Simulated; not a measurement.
`[GaH2][SeH]` + `[CH3][AlH][O][SiH3]` → `[CH3][AlH][O][SiH2][GaH2]` + H₂Se  (formal exchange of groups at a Ga–Se bond)

Gas-phase electronic energies from the program, PBE0-D4/def2-TZVP geometries. CCSD(T)/CBS adds triple-zeta CCSD(T) − MP2 to the extrapolated MP2 energy (def2 sets, frozen cores). Functionals use def2-TZVPP. For Ga, Se outer-core shells are correlated without core-valence functions, which leaves a few kJ/mol of doubt a bond. Scalar relativity is left out up to krypton. One conformer a species, not always the lowest.

| level | ΔE (eV) |
| --- | --- |
| r2SCAN0-D4 | 1.20 |
| MP2/def2-SVP | 1.31 |

**Question.** What does CCSD(T)/CBS give? (Estimate.)

**Answer.** Computed: +1.20 eV. The listed levels differ from it by 0.00, 0.11 eV.

Largest T1 diagnostic among the species: 0.013.

The D4 term adds −0.03 eV with B3LYP and −0.02 eV with PBE0; it sums over pairs of atoms, weighted by their polarisabilities, and B3LYP, whose exchange is more repulsive, gets the larger term. From PBE to PBE0 (25 % exact exchange), in def2-TZVPP and without D4, ΔE moves by +0.05 eV. Leaving LDA and LC-ωPBE aside and taking each functional with its dispersion term where it has one, the values, not all of them listed here, spread over 0.18 eV, from revPBE-D4 to PBE-QIDH.

B3LYP here is the variant with VWN-RPA as its local correlation; programs differ in this.

CCSD(T)/CBS has its own doubt, a few kJ/mol and more with outer-core shells, so smaller differences from it don't rank the levels.

Wall-clock times of runs on species here (3 to 13 atoms): LC-wPBE/def2-TZVPP single point (2 runs), 0.72 to 2 s each on 2 threads, plus one NVIDIA H100 GPU for one of the runs; PBE0-D4/def2-TZVP vibrational analysis (4 runs), 4.5 s to 3.6 min each on 2 threads, plus one NVIDIA H100 GPU for one of the runs. The processor was AMD EPYC 7R13 (where recorded). Some hosts and some GPUs were shared, so the times are rough. The program was a development build.
